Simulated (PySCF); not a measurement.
## Removing the step error of a finite difference

System: H₂GaI (SMILES [GaH2][I]), singlet, at a GFN2-xTB geometry (such geometries of metal compounds can be far from the true shape) (core potentials on I), atoms displaced at random by about 0.08 Å a coordinate. Level: PBE0/def2-SVP, gradient in PySCF. Sums are taken with unrounded values, so a last digit can differ.

Central differences of the energy along y of atom 4 gave a gradient component of 0.000453 Eh/bohr at step 0.05 and -0.000366 Eh/bohr at step 0.2 (atomic units).

Task: Extrapolate to zero step.

Result: The leading error of a symmetric difference goes as h², so A(h) = A0 + c h². Then c = (-0.000366 - (0.000453))/(0.2² - 0.05²) = -0.0218 (atomic units) and A0 = 0.000453 - c × 0.05² = 0.000507 Eh/bohr. The analytic value from the same program and level (with grid response) is 0.000507 Eh/bohr: the smaller step missed it by -0.000054, the extrapolation by 0.000000.
